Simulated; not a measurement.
The numbers below are computed, except where a source is named.
Species: Po65+. Configuration: [Ar] 3d1.

Code: a radial shooting solver on a logarithmic mesh with Libxc functionals. Model: scalar-relativistic Kohn-Sham, PBE, spin-polarised, spherical densities, finite nucleus; open shells are filled with parallel spins first (spin-orbit coupling, left out, can overturn this in heavy ions); Fermi nuclear charge, rms radius 5.5628 fm.

Energy parts (eV):
part                       energy
total                  -476379.21
kinetic                 557074.39
electron-nucleus      -1078262.23
Hartree                  50658.14
exchange-correlation     -5849.51

Orbitals (lengths in bohr, moments of r in powers of bohr; <r^-3> diverges for s and p1/2):
orbital	occ.	eigenvalue (eV)	<r>	<1/r>	<r^-3>
1s up	1	-98344.61	0.01554	105.2	-
1s down	1	-98344.53	0.01554	105.2	-
2s up	1	-21833.10	0.06492	24.91	-
2s down	1	-21826.29	0.06491	24.92	-
2p up	3	-19386.88	0.05913	21.69	33060
2p down	3	-19381.30	0.05911	21.70	33080
3s up	1	-8487.017	0.1593	9.832	-
3s down	1	-8478.961	0.1594	9.823	-
3p up	3	-7776.850	0.1590	8.910	9003
3p down	3	-7768.786	0.1591	8.902	8985
3d up	1	-7200.180	0.1414	8.353	1109
3d down	0	-7189.730	0.1415	8.348	1107
4s up	0	-4430.724	0.3016	5.101	-
4s down	0	-4427.752	0.3018	5.098	-
4p up	0	-4147.007	0.3072	4.735	3511
4p down	0	-4144.068	0.3074	4.732	3506

The highest occupied level is 3d up at -7200.2 eV. For comparison, the ionisation energy in NIST's Atomic Spectra Database is 7350 eV (theoretical). In exact Kohn-Sham theory the highest level is minus the ionisation energy; the functional's error, spin-orbit coupling or QED terms that a run lacks, the filling of open shells and the uncertainty of a tabulated value can all part the two. The electron density at the nucleus is 3.477e+06 e/bohr^3 (large components only). Summed over all electrons, <r^2> = 0.2928 bohr^2, which gives a Langevin (diamagnetic) susceptibility term of -0.232 x 10^-6 cm^3/mol. The density falls to 0.001 e/bohr^3 at r = 0.51 bohr. Spin moment in Bohr magnetons: 1. The spin density at the nucleus is -37.6 e/bohr^3 (1s -5.8, 2s -128.2, 3s 96.4).

Timing: the calculation behind this took 0.13 s on one thread (processor not recorded).
